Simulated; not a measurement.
Reactions of `[SH][Ge][SH]`.

Computed with an electronic-structure code on PBE0-D4/def2-TZVP structures; ΔE is electronic, products minus reactants. CCSD(T)/CBS is the MP2 limit (def2-TZVPP, def2-QZVPP) plus CCSD(T) − MP2 in def2-TZVPP, frozen cores. This one scheme is used for every species, atoms too. Open shells (•) are unrestricted, without spin–orbit coupling. Spin–orbit coupling would lower the free atoms: a little for S; clearly for Ge. Bonds to Br, Ge are less sure, by a few kJ/mol each and by 10 to 20 or more in all where they break to atoms, as the def2 sets lack core-valence functions. Scalar relativity is left out up to krypton. Each species was taken in one conformer, which may not be the lowest.

Q: Order these by ΔE at CCSD(T)/CBS, lowest first. (An estimate is asked.)
A. `[SH][Ge][SH]` + `NBO` → `[OH][Ge][SH]` + `NBS`
B. `[SH][Ge][SH]` + HBr → `[SH][Ge][Br]` + H₂S
C. `[SH][Ge][SH]` + CH₃OH → `C[O][Ge][SH]` + H₂S
D. `[SH][Ge][SH]` + HCl → `[SH][Ge][Cl]` + H₂S
E. `[SH][Ge][SH]` + `CNBN` → `[NH2][Ge][SH]` + `CNBS`
F. `[SH][Ge][SH]` → Ge• + 2 H• + 2 S•
G. `[SH][Ge][SH]` + H₂ → `[SH][GeH]` + H₂S
H. `[SH][Ge][SH]` + CH₃SH → `C[S][Ge][SH]` + H₂S

A: B (-30.1 kJ/mol), D (-19.4 kJ/mol), H (-4.0 kJ/mol), C (+18.3 kJ/mol), E (+49.8 kJ/mol), A (+65.2 kJ/mol), G (+88.7 kJ/mol), F (+1406.1 kJ/mol).

Largest T1 diagnostic: 0.015, for `C[O][Ge][SH]`.

Wall times of runs on species here (2 to 11 atoms): PBE0-D4/def2-TZVPP single point (18 runs), 0.05 to 5 s each; PBE0-D4/def2-TZVP vibrational analysis (16 runs), 0.15 s to 3.1 min each. They ran on 2 to 4 threads of various AMD EPYC, Arm Neoverse and Intel Xeon processors (where recorded). Some hosts were shared, and the program was a development build.
